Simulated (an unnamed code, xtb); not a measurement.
Species: SnSe, net charge 0, singlet state. SMILES: [Se]=[Sn]

Atoms: Sn1, Se2. Bonds: Sn1-Se2.

Optimised bond lengths (Å) and angles (degrees) at several levels: GFN-FF with xtb; PBE/def2-TZVP with the unnamed code; r2SCAN/def2-TZVP with the unnamed code; B3LYP-D3(BJ)/def2-TZVP with the unnamed code; PBE0/def2-TZVP with the unnamed code; wB97X-V/def2-TZVP with the unnamed code; MP2/def2-TZVP with the unnamed code.

```tsv
coordinate	GFN-FF	PBE/def2-TZVP	r2SCAN/def2-TZVP	B3LYP-D3(BJ)/def2-TZVP	PBE0/def2-TZVP	wB97X-V/def2-TZVP	MP2/def2-TZVP
Sn1-Se2	(withheld)	2.356	2.332	2.346	2.325	2.301	2.352
```

### Question
What belongs in the gaps?

### Answer

- Sn1-Se2, GFN-FF: 2.386
